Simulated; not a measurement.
Results of a calculation; reference values are marked as such.
Ionisation ladder of copper, from Cu I to Cu IV. Each ion is in the ground configuration listed by NIST, and IE = E(next ion) - E(this ion). Level of theory: scalar-relativistic Kohn-Sham, r2SCAN, spin-unpolarised, spherical densities, finite nucleus; meta-GGA in the generalised Kohn-Sham scheme; Fermi nuclear charge, rms radius 3.8823 fm (a radial shooting solver on a logarithmic mesh with Libxc functionals).

Cu I: configuration [Ar] 3d10 4s1; E (hartree) -1655.09514; IE, Delta-SCF (eV) 7.810; -e(HOMO) (eV) 4.523; HOMO 4s; <r> HOMO (bohr) 2.95; IE, NIST (eV) 7.726; kind exp.; error (eV) +0.084
Cu II: configuration [Ar] 3d10; E (hartree) -1654.80812; IE, Delta-SCF (eV) 21.378; -e(HOMO) (eV) 13.631; HOMO 3d; <r> HOMO (bohr) 1.01; IE, NIST (eV) 20.292; kind exp.; error (eV) +1.086
Cu III: configuration [Ar] 3d9; E (hartree) -1654.02248; IE, Delta-SCF (eV) 39.178; -e(HOMO) (eV) 29.740; HOMO 3d; <r> HOMO (bohr) 0.917; IE, NIST (eV) 36.84; kind exp.; error (eV) +2.337
Cu IV: configuration [Ar] 3d8; E (hartree) -1652.58273; IE, Delta-SCF (eV) 59.920; -e(HOMO) (eV) 49.107; HOMO 3d; <r> HOMO (bohr) 0.853; IE, NIST (eV) 57.38; kind semi-emp.; error (eV) +2.540

Reference values: NIST Atomic Spectra Database (exp. = measured, semi-emp. = semi-empirical, theory = theoretical value adopted there). The ionisation energy per charge of the ion left behind rises most, in proportion, at Cu II ([Ar] 3d10), from 7.810 to 10.689 eV. Against the entries that are not theoretical the mean signed error is +4.3 % and the largest +6.3 %. Spin polarisation and multiplet splitting are left out, so open shells lie too high by an amount that depends on their filling.

Beside tabulated values, note that spin-unpolarised runs miss the spin-polarisation part of the exchange energy of open shells.

Time and hardware: 5 timed runs behind this took 0.1 to 3.5 s of wall time each (median 0.1 s), on one thread (processor not recorded).
